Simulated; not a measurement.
Consider the cleavage of the Si–Si bond: `N=C[SiH2][SiH2]N` + `NCN` → `NCN[SiH2]N` + `N=C[SiH3]`.

Calculated with an electronic-structure code (gas phase, PBE0-D4/def2-TZVP geometries, no zero-point term in ΔE). CCSD(T)/CBS adds triple-zeta CCSD(T) − MP2 to the extrapolated MP2 energy (def2 sets, frozen cores). DFT in def2-TZVPP. Each species was taken in one conformer, which may not be the lowest.

```csv
level,ΔE (kJ/mol)
B2PLYP,-60.4
r2SCAN,-51.8
```

Problem. What does CCSD(T)/CBS give? (An estimate is asked.)

Solution. The program gave: -56.3 kJ/mol. The listed levels differ from it by -4.1, 4.5 kJ/mol.

Largest T1 diagnostic among the species: 0.013.

In def2-TZVPP, CCSD(T) changes the Hartree–Fock value by +17.3 kJ/mol (the triples alone add +2.5 kJ/mol) and MP2 changes it by +10.1 kJ/mol. From PBE to PBE0 (25 % exact exchange), in def2-TZVPP and without D4, ΔE moves by −5.0 kJ/mol.

CCSD(T)/CBS has its own doubt, a few kJ/mol and more with outer-core shells, so smaller differences from it don't rank the levels.

Wall-clock times of runs on species here (8 to 14 atoms): PBE0-D4/def2-TZVPP single point (4 runs), 1.8 to 3.9 s each; CCSD(T)/def2-TZVPP single point (4 runs), 20 s to 4.5 min each. They ran on 2 to 4 threads of Arm Neoverse V1 or Arm Neoverse V2. The hosts were shared, and the program was a development build.
